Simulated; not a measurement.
Problem. The mean radii <r> (bohr) of the occupied orbitals of an atom or ion are listed with their occupations. Calculated with a radial shooting solver on a logarithmic mesh with Libxc functionals: Dirac Kohn-Sham, BLYP, spin-unpolarised, spherical densities, point nucleus.

orbital  occ.      <r>
1s1/2       2  0.01342
2s1/2       2  0.05554
2p1/2       2  0.04492
2p3/2       4  0.05530
3s1/2       2   0.1446
3p1/2       2   0.1358
3p3/2       4   0.1544
3d3/2       4   0.1330
3d5/2       6   0.1385
4s1/2       2   0.3132
4p1/2       2   0.3113
4p3/2       4   0.3474
4d3/2       4   0.3428
4d5/2       6   0.3534
4f5/2       6   0.3389
4f7/2       8   0.3439
5s1/2       2   0.6258
5p1/2       2   0.6428
5p3/2       4   0.7029
5d3/2       2   0.7443
7s1/2       1    1.705

Name the element and its charge. Open shells, if any, fill j = l - 1/2 first.

Solution. Z = 93, neptunium, charge +22: Np22+ in [Xe] 4f14 5d2 7s1. The 1s radius gives Z: for a bare nucleus <r> = (2 gamma + 1)/(2Z) with gamma = sqrt(1 - (Z/c)^2), 0.01327 bohr for Z = 93, and screening makes it slightly larger (0.01342 here). The occupations add up to 71, and the charge is Z minus that.

Cost: the calculation behind this took 0.23 s of wall time on one thread (processor not recorded).
